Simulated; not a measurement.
Cost and result for the atomization energy of C2H10SiSn (`C[CH]([SiH3])[SnH3]`) (14 atoms, 13 bonds).

Cartesian coordinates in Å:
```
C 0.2475 1.5527 -0.4189
C 0.4250 0.1901 0.2557
Si 1.0423 -1.1181 -0.9273
Sn -1.4070 -0.4348 1.2146
H 1.1861 1.9053 -0.8592
H -0.0899 2.3202 0.2836
H -0.4877 1.5076 -1.2278
H 1.1526 0.2649 1.0722
H 2.3291 -0.7053 -1.5577
H 0.0467 -1.3318 -2.0145
H 1.2526 -2.4113 -0.2204
H -1.1674 -1.8554 2.1322
H -2.6028 -0.7152 0.0257
H -1.9272 0.8310 2.2417
```

Total charge 0; spin multiplicity 1. Correlated methods include outer-core shells of Sn, which these sets cover unevenly. Sn takes the def2 core potential. The structure was optimised at the PBE0-D4/def2-TZVP level. Program: an electronic-structure code. All runs use 2 threads of an AMD EPYC 7R13 on a shared host and a share of an NVIDIA H100 80 GB. Times are those of one run each, without the atoms' runs, and a repeat can differ threefold. Electronic energies, without spin–orbit coupling; frozen cores. CCSD(T)/CBS adds CCSD(T) − MP2 in def2-TZVPP to the MP2 limit, and its time is that of the two runs behind it. T1 = 0.012. With those shells the extrapolation isn't a true limit. B3LYP takes the VWN-RPA correlation (the form of Gaussian; ORCA's B3LYP/G).

CCSD(T)/CBS is a level of theory with its own doubt, some kJ/mol a heavy atom from the limit and from the frozen cores, so smaller differences don't rank the functionals.

| level | functions | wall time |
| --- | --- | --- |
| B2PLYP/def2-TZVPP | 294 | 2.1 s |
| ωB97X-V/def2-TZVPP | 294 | 2.5 s |
| PBE0-D4/def2-TZVPP | 294 | 3 s |
| r2SCAN-D4/def2-TZVPP (with forces) | 294 | 3.3 s |
| ωB97M-V/def2-TZVPP (with forces) | 294 | 3.4 s |
| B3LYP-D4/def2-TZVPP (with forces) | 294 | 3.6 s |
| MP2/def2-QZVPP | 566 | 3.7 s |
| PBE-D4/def2-TZVPP (with forces) | 294 | 3.8 s |
| CCSD(T)/def2-TZVPP | 294 | 4.2 s |
| CCSD(T)/CBS(def2) | – | 7.8 s |

Q: What atomization energy does each give, and how far from CCSD(T)/CBS? (Estimate.)

A: the program gave:
```tsv
level	atomization (kJ/mol)	difference from CCSD(T)/CBS	per bond
B2PLYP/def2-TZVPP	4385.2	-85.0	-6.5
ωB97X-V/def2-TZVPP	4477.9	7.7	0.6
PBE0-D4/def2-TZVPP	4424.2	-46.0	-3.5
r2SCAN-D4/def2-TZVPP (with forces)	4442.5	-27.7	-2.1
ωB97M-V/def2-TZVPP (with forces)	4454.4	-15.8	-1.2
B3LYP-D4/def2-TZVPP (with forces)	4443.6	-26.6	-2.0
MP2/def2-QZVPP	4395.7	-74.5	-5.7
PBE-D4/def2-TZVPP (with forces)	4442.0	-28.2	-2.2
CCSD(T)/def2-TZVPP	4373.6	-96.6	-7.4
CCSD(T)/CBS(def2)	4470.2	0.0	0.0
```

In def2-TZVPP, CCSD(T) changes the Hartree–Fock value by +1026.6 kJ/mol (the triples alone add +46.0 kJ/mol) and MP2 changes it by +991.3 kJ/mol; breaking electron pairs costs correlation energy, which Hartree–Fock lacks. The D4 term adds +51.9 kJ/mol with B3LYP and +27.5 kJ/mol with PBE0; it sums over pairs of atoms, weighted by their polarisabilities, and B3LYP, whose exchange is more repulsive, gets the larger term. From PBE to PBE0 (25 % exact exchange), in def2-TZVPP and without D4, the atomization energy moves by −13.1 kJ/mol: exact exchange takes away binding that semilocal exchange gives to molecules.

Spin–orbit coupling would lower the free Sn atoms strongly, and the atomization energy with them, by more than many differences here. For some Ge, Se and Sn compounds the MP2-based and the directly extrapolated limit differ by 10 to 25 kJ/mol.
